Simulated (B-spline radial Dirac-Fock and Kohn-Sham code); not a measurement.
Magnetic form factor of the 5d shell of Fm²⁵⁺

System: Fm²⁵⁺, [Xe] 4f14 5d7.

Input file task.json (cfg lists n, l and occupation; rrms is the nuclear radius in fm):

```json
{"items": [{
  "Z": 100,
  "q": 25,
  "cfg": [[1, 0, 2], [2, 0, 2], [2, 1, 6], [3, 0, 2], [3, 1, 6], [3, 2, 10], [4, 0, 2], [4, 1, 6], [4, 2, 10], [4, 3, 14], [5, 0, 2], [5, 1, 6], [5, 2, 7]],
  "A": 257,
  "rrms": 5.8852,
  "do": ["scatter"],
  "s": [0.0, 0.05, 0.1, 0.15, 0.2, 0.25, 0.3, 0.35, 0.4, 0.45, 0.5, 0.6, 0.7, 0.8, 0.9, 1.0, 1.1, 1.2, 1.4, 1.6, 1.8, 2.0, 2.5, 3.0, 3.5, 4.0, 5.0, 6.0],
  "pz": [0, 0.1, 0.2, 0.3, 0.4, 0.5, 0.6, 0.8, 1.0, 1.2, 1.4, 1.6, 1.8, 2.0, 2.5, 3.0, 4.0, 5.0, 7.0, 10.0, 15.0, 20.0, 30.0, 40.0, 60.0, 100.0],
  "hv_scatter": [1000, 2000, 10000, 17479.3, 20000, 50000, 200000, 1000000]
}]}
```

Launch: `python xray_run.py task.json out`

Method: Dirac-Fock densities. Computed with a radial atomic solver. ⟨j_K⟩ is the integral of the 5d radial density with the spherical Bessel function j_K(4πsr), s = sin θ/λ.

```
s (Å⁻¹)     ⟨j0⟩     ⟨j2⟩    ⟨j4⟩
      0   1.0000   0.0000  0.0000
   0.05   0.9908   0.0037  0.0000
    0.1   0.9636   0.0145  0.0001
   0.15   0.9197   0.0316  0.0004
    0.2   0.8611   0.0541  0.0011
   0.25   0.7902   0.0804  0.0025
    0.3   0.7102   0.1090  0.0050
   0.35   0.6242   0.1380  0.0087
    0.4   0.5355   0.1659  0.0140
   0.45   0.4473   0.1911  0.0207
    0.5   0.3623   0.2122  0.0291
    0.6   0.2113   0.2390  0.0498
    0.7   0.0953   0.2427  0.0737
    0.8   0.0187   0.2249  0.0974
    0.9  -0.0214   0.1911  0.1172
      1  -0.0327   0.1484  0.1303
    1.1  -0.0246   0.1042  0.1351
    1.2  -0.0063   0.0640  0.1315
    1.4   0.0331   0.0088  0.1046
    1.6   0.0538  -0.0105  0.0657
```

Radial moments of the shell: ⟨r²⟩ = 0.5012, ⟨r⁴⟩ = 0.3509, ⟨r⁶⟩ = 0.3154 in powers of bohr.
